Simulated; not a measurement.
Gas-phase electronic energies from the program, PBE0-D4/def2-TZVP geometries. CBS: MP2 limit from def2 TZ/QZ plus the TZ coupled-cluster correction, frozen cores. This one scheme is used for every species. DFT in def2-TZVPP. B3LYP here is the variant with VWN-RPA as its local correlation; programs differ in this. HSE06 is defined as in plane-wave codes. def2 core potentials past Kr. For In, Se outer-core shells are correlated without core-valence functions, which leaves a few kJ/mol of doubt a bond. Scalar relativity is left out up to krypton.

`C#[C][InH2]` + `CC(F)=[Se]` → `F[C](=[Se])[InH2]` + `C#CC`  (formal exchange of groups at the In–C bond)

| level | ΔE (kcal/mol) | difference from CCSD(T)/CBS |
| --- | --- | --- |
| LDA (SPW92) | 3.6 | -3.6 |
| revPBE-D4 | 5.6 | -1.6 |
| BLYP-D4 | 5.7 | -1.5 |
| B97M-V | 7.0 | -0.2 |
| B3LYP-D4 | 7.0 | -0.2 |
| r2SCANh-D4 | 7.0 | -0.2 |
| HSE06-D4 | 6.4 | -0.8 |
| ωB97X-V | 8.9 | 1.7 |
| B2PLYP | 7.9 | 0.7 |
| r2SCANh | 7.0 | -0.2 |
| RPA@PBE/def2-TZVPP | 9.1 | 1.9 |
| CCSD(T)/def2-SVP | 8.2 | 1.0 |
| MP2/def2-TZVPP | 9.6 | 2.4 |
| CCSD/def2-TZVPP | 9.8 | 2.6 |
| HF/CBS(def2) | 11.9 | 4.7 |
| MP2/CBS(def2) | 7.8 | 0.6 |
| CCSD(T)/CBS | 7.2 | 0 |

Largest T1 diagnostic among the species: 0.018.

From PBE to PBE0 (25 % exact exchange), in def2-TZVPP and without D4, ΔE moves by +1.9 kcal/mol. In def2-TZVPP, CCSD(T) changes the Hartree–Fock value by −2.8 kcal/mol (the triples alone add −0.7 kcal/mol) and MP2 changes it by −2.2 kcal/mol.

CCSD(T)/CBS has its own doubt, a few kJ/mol and more with outer-core shells, so smaller differences from it don't rank the levels.

Wall-clock times of runs on species here (6 to 7 atoms): revPBE-D4/def2-TZVPP single point (4 runs), 0.6 to 2.7 s each; B3LYP-D4/def2-TZVPP single point (4 runs), 0.95 to 5 s each; B97M-V/def2-TZVPP single point (4 runs), 2.2 to 14 s each; PBE0-D4/def2-TZVP vibrational analysis (4 runs), 21 s to 2.1 min each. They ran on 2 to 4 threads of Arm Neoverse V1 or Arm Neoverse V2 (where recorded). Some hosts were shared, so the times are rough. The program was a development build.
